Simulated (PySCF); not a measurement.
C8H9 (SMILES Cc1[c]cc(C)cc1), doublet, at a GFN2-xTB geometry; M06L/STO-3G in PySCF.

This input is right and runs as meant.

The PySCF input:
```python
from pyscf import gto, scf, dft

mol = gto.Mole()
mol.atom = '''
    C     2.91742590   -0.17673223    0.31672927
    C     1.42943026   -0.08869902    0.16920062
    C     0.80206715   -0.24088714   -1.06956699
    C    -0.57238860   -0.14711991   -1.18853431
    C    -1.38289773    0.10145606   -0.08961078
    C    -2.87338756    0.18291683   -0.22275864
    C    -0.76540901    0.25573044    1.15673240
    C     0.58853417    0.15451996    1.22260028
    H     3.37915226   -0.51513385   -0.60763733
    H     3.17866171   -0.86730227    1.11669960
    H     3.32692235    0.80022219    0.57312665
    H     1.40921459   -0.43478628   -1.94365835
    H    -1.02814033   -0.27008641   -2.16142229
    H    -3.31720484    0.66572598    0.64450429
    H    -3.29692110   -0.81842769   -0.31004307
    H    -3.14799907    0.74228954   -1.11539295
    H    -1.36393282    0.45038901    2.03507240
'''
mol.basis = 'sto-3g'
mol.spin = 1
mol.verbose = 4
mol.build()

mf = dft.UKS(mol)
mf.xc = 'm06l'
mf.kernel()
```

It converges to -306.30892 Eh.

Edit:
```diff
 mf = dft.UKS(mol)
-mf.xc = 'm06l'
+mf0 = mf
+mf = mf0.density_fit(auxbasis='def2-universal-jkfit')
+mf0.xc = 'm06l'
 mf.kernel()
```

Task: What happens when this is run?

Result: xc was set on the first object after density_fit() had made a second one. The run ends without an error, but with the wrong result: -303.53250 Eh against -306.30892 Eh for the correct input (2.78 Eh). Signs: functional in use LDA,VWN in place of m06l; <S^2> 0.76 in place of 0.77.

Edit:
```diff
 mol.basis = 'sto-3g'
-mol.spin = 1
+mol.spin = 3
 mol.build()
```

Task: What does the program do after this edit?

Result: The spin was typed as 3, another state of the same parity. The run doesn't converge: `SCF not converged.`.

Edit:
```diff
 mol.spin = 1
+mol.max_memory = 4
 mol.build()
```

Task: What does the program do after this edit?

Result: max_memory was typed in GB, but PySCF reads MB. The program accepts it and gives the same energy as the correct input, -306.30892 Eh, so here the slip does no harm.

Edit:
```diff
 mol.basis = 'sto-3g'
-mol.spin = 1
 mol.build()
```

Task: What does the program do after this edit?

Result: spin was left out for an open shell. The program stops before any SCF cycle: `RuntimeError: Electron number 57 and spin 0 are not consistent`.
